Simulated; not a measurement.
Reaction (silylene formation by 1,1-elimination): `CNB[SiH2]O` → `BNC` + `O[SiH]`

Gas-phase electronic energies from the program, PBE0-D4/def2-TZVP geometries. CBS: MP2 limit from def2 TZ/QZ plus the TZ coupled-cluster correction, frozen cores. This one scheme is used for every species. One conformer a species, not always the lowest.

| species | MP2/def2-QZVPP energy (Eh) |
| --- | --- |
| `CNB[SiH2]O` | -486.55246 |
| `BNC` | -121.10536 |
| `O[SiH]` | -365.38267 |

(1) Work out ΔE.

Largest T1 diagnostic among the species: 0.016.

## Answers

(1) ΔE = (-121.10536) + (-365.38267) − (-486.55246) = 0.06443 Eh = +169.2 kJ/mol. CCSD(T)/CBS gives +160.6 kJ/mol.

From BLYP to BHLYP (50 % exact exchange), in def2-TZVPP and without D4, ΔE moves by +28.2 kJ/mol. The D4 term adds +12.2 kJ/mol with B3LYP and +6.8 kJ/mol with PBE0; it sums over pairs of atoms, weighted by their polarisabilities, and B3LYP, whose exchange is more repulsive, gets the larger term. At CCSD(T), def2-SVP lies −15.6 kJ/mol from the extrapolated value and def2-TZVPP −5.2 kJ/mol.

B3LYP here is the variant with VWN-RPA as its local correlation; programs differ in this.

Wall-clock times of runs on species here (4 to 13 atoms): CCSD(T)/def2-SVP single point (3 runs), 0.2 to 11 s each; PBE0-D4/def2-TZVP vibrational analysis (3 runs), 6 s to 4.8 min each. They ran on 4 threads of Arm Neoverse N1 or Arm Neoverse V2. The hosts were shared, so the times are rough. The program was a development build.
